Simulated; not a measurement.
System: 3,4-difluoro-2H-oxete, C3H2F2O, net charge 0, singlet state. 
Coordinates optimised at B3LYP-D3(BJ)/def2-TZVP:
```xyz
8

F      0.3162     1.9561     0.2651
C     -0.1072     0.7109     0.0928
C      0.4181    -0.4980    -0.0596
F      1.5755    -1.0970    -0.1210
O     -0.7465    -1.2218    -0.1743
C     -1.4652     0.0739    -0.0133
H     -2.0781     0.0420     0.8852
H     -2.0498     0.2804    -0.9075
```

Basis-set convergence of Hartree-Fock and CCSD correlation energies (hartree) with the program. Valence correlation only, unless marked. Spin-orbit coupling is left out. Non-relativistic.

```
basis    functions       E(HF)  E(corr, CCSD)
-------  ---------  ----------  -------------
cc-pVDZ         94  -388.42137       -0.96404
cc-pVTZ        208         ___            ___
```

Problem. Fill in the missing entries.

Solution. 
- cc-pVTZ, E(HF): -388.54562
- cc-pVTZ, E(corr, CCSD): -1.20960
